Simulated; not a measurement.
A set of 12 reactions (substitution), with CCSD(T)/CBS values in kJ/mol:

| reaction | ΔE |
| --- | --- |
| `CC[AsH][SiH3]` + `N[SiH2][GaH2]` → `CN[SiH2][GaH2]` + `C[AsH][SiH3]` | 36.5 |
| `C/C=C/O` + `[NH2][AlH2]` → `C/C=C\[NH][AlH2]` + H₂O | -23.4 |
| `N#CC#CC#N` + `[OH][GaH2]` → `N#C[O][GaH2]` + `C#CC#N` | 33.5 |
| `N=C(Cl)[SeH]` + NH₃ → `N=C(N)Cl` + H₂Se | -33.2 |
| `FCO[SiH3]` + `N[SiH](O)F` → `N[SiH](F)OCF` + `O[SiH3]` | 3.3 |
| `C[O][SnH]([Cl])[O]C` + `O[SiH]([SiH3])Cl` → `CO[SiH]([SiH3])Cl` + `C[O][SnH]([OH])[Cl]` | -4.8 |
| `C[CH](C)[Al]([Cl])[CH](C)C` + `[NH2][Sn]([Cl])([Cl])[Cl]` → `CC(C)[NH][Sn]([Cl])([Cl])[Cl]` + `C[CH](C)[AlH][Cl]` | 33.8 |
| `C[S][AlH][CH2]F` + `C=N` → `C=NCF` + `C[S][AlH2]` | -0.1 |
| `C[O][Sn][OH]` + `[NH2][Al]([F])[Br]` → `C[NH][Al]([F])[Br]` + `[OH][Sn][OH]` | -16.8 |
| `CC1COC(=O)O1` + `N[SiH2][AlH2]` → `CN[SiH2][AlH2]` + `O=C1OCCO1` | 66.4 |
| `C[O][Ti]([F])([Cl])[SeH]` + `C1=CN1` → `CN1C=C1` + `[OH][Ti]([F])([Cl])[SeH]` | -12.9 |
| `FCOC(F)[SiH3]` + `BO` → `BOCF` + `OC(F)[SiH3]` | 15.0 |

Isolated molecules relaxed with PBE0-D4/def2-TZVP; ΔE leaves out vibrations. CCSD(T)/CBS is the MP2 limit (def2-TZVPP, def2-QZVPP) plus CCSD(T) − MP2 in def2-TZVPP, frozen cores. This one scheme is used for every species. Double bonds are as drawn, so ΔE can hold a change between cis and trans. DFT in def2-TZVPP. Elements past krypton have def2 core potentials. For As, Br, Ga, Se, Sn, Ti outer-core shells are correlated without core-valence functions, which leaves a few kJ/mol of doubt a bond. Scalar relativity is left out up to krypton. Each species was taken in one conformer, which may not be the lowest.

(1) Give the mean, mean absolute and largest difference (level minus CCSD(T)/CBS, kJ/mol) for: PBE0-D4, ωB97X-V, ωB97M-V, B2PLYP, PBE, r2SCAN, PBE0, HF/def2-TZVPP, MP2/def2-TZVPP, SCS-MP2/def2-TZVPP, CCSD/def2-TZVPP, CCSD(T)/def2-TZVPP, HF/CBS(def2), CCSD/CBS(def2). (Best estimate.)

The largest T1 diagnostic in the set is 0.023, for `[OH][Ti]([F])([Cl])[SeH]` (customary mark 0.02).

CCSD(T)/CBS is a level of theory with its own doubt, and the functionals carry their triple-zeta basis error, so these figures describe this set and don't rank the functionals.

## Answers

(1) The program gave:
```
             level  mean  mean absolute  largest
           PBE0-D4  -2.0            3.5    -11.9
           ωB97X-V  -2.8            4.8    -15.5
           ωB97M-V  -1.6            3.9    -12.0
            B2PLYP   0.0            3.5     -7.7
               PBE  -0.1            4.9      9.3
            r2SCAN  -0.4            3.9    -12.2
              PBE0  -1.9            4.4    -14.1
     HF/def2-TZVPP  -5.7           10.3    -36.8
    MP2/def2-TZVPP   0.8            2.5     11.8
SCS-MP2/def2-TZVPP   0.0            1.7      5.0
   CCSD/def2-TZVPP  -1.3            2.4     -9.0
CCSD(T)/def2-TZVPP  -0.3            1.6      3.1
      HF/CBS(def2)  -5.9           10.3    -36.9
    CCSD/CBS(def2)  -1.0            1.3     -6.5
```

Wall-clock times of runs on species here (3 to 22 atoms): PBE0-D4/def2-TZVPP single point (48 runs), 0.2 to 10 s each on 2 to 4 threads, plus one NVIDIA H100 GPU for 5 of the runs; B97M-V/def2-TZVPP single point (39 runs), 0.55 to 18 s each on 2 to 4 threads, plus one NVIDIA H100 GPU for 3 of the runs; wB97M-V/def2-TZVPP single point (48 runs), 0.55 to 32 s each on 2 to 4 threads, plus one NVIDIA H100 GPU for 5 of the runs; MP2/def2-QZVPP single point (39 runs), 4.3 to 46 s each on 2 to 4 threads, plus one NVIDIA H100 GPU for 9 of the runs; PBE0-D4/def2-TZVP relaxation (48 runs), 0.8 to 95 s each on 2 to 4 threads, plus one NVIDIA H100 GPU for 8 of the runs; PBE0-D4/def2-TZVP vibrational analysis (38 runs), 0.8 s to 8.9 min each on 2 to 4 threads, plus one NVIDIA H100 GPU for 3 of the runs. They ran on various AMD EPYC, Arm Neoverse and Intel Xeon processors (where recorded). Some hosts and some GPUs were shared, and the program was a development build.
